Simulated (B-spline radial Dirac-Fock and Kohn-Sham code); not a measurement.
# Atomic SCF run for Md⁶⁺

ΔSCF core binding energies without Breit or QED terms, calculated with an atomic code on a B-spline grid. Keys: rel is the Hamiltonian (dirac, or spin-free x2c and nr, where L3 and M5 stand for the whole 2p and 3d shells), method is hf or an exchange,correlation pair (spin-unpolarised, also for the hole states), nuc the nuclear model, radius_factor scales its radius, rmax is the box in bohr, h the logarithmic mesh step, order the B-spline order, points the quadrature points per cell, c_factor scales the speed of light, and damp, ndamp, maxit and tol steer the iteration. The run stops when the commutator error falls below 10·tol·max(1, Z/10), or the numerical noise floor, and the energy has settled to about 1e-8 Ha; the virial ratio is −V/T.

Input (task.json):

```json
{"items": [{"Z": 101, "q": 6, "cfg": [[1, 0, 2], [2, 0, 2], [2, 1, 6], [3, 0, 2], [3, 1, 6], [3, 2, 10], [4, 0, 2], [4, 1, 6], [4, 2, 10], [4, 3, 14], [5, 0, 2], [5, 1, 6], [5, 2, 10], [5, 3, 9], [6, 0, 2], [6, 1, 6]], "A": 258, "rrms": 5.8921, "do": "settings", "holes": ["K", "L3", "M5"],
  "settings": [{"rel": "dirac", "method": "hf", "nuc": "fermi", "radius_factor": 1.0, "rmax": 45.0, "h": 0.3, "order": 8, "points": 10, "c_factor": 10.0, "maxit": 60, "damp": 0.5, "ndamp": 3, "tol": 1e-08}]}]}
```

Command: `python xray2_run.py task.json out`

Ground-state iterations:

```
iter   energy (Ha)        error
   1   -31999.55952300  4.64e+00
   2   -32028.41244355  1.15e+00
   3   -32045.95407613  3.11e-01
   4   -32047.01215187  1.11e-01
   5   -32047.09291464  3.32e-02
   6   -32047.10618439  1.13e-02
   7   -32047.10744195  1.85e-03
   8   -32047.10747056  3.98e-04
   9   -32047.10747191  2.22e-05
  10   -32047.10747191  3.07e-07
```

The ground state converged in 10 iterations, with total energy -32047.10747 Ha, virial ratio 1.99840 and highest orbital energy -102.46 eV. ΔSCF binding energies: K (1s) 122852.0 eV, L3 (2p3/2) 21248.6 eV, M5 (3d5/2) 4871.7 eV.
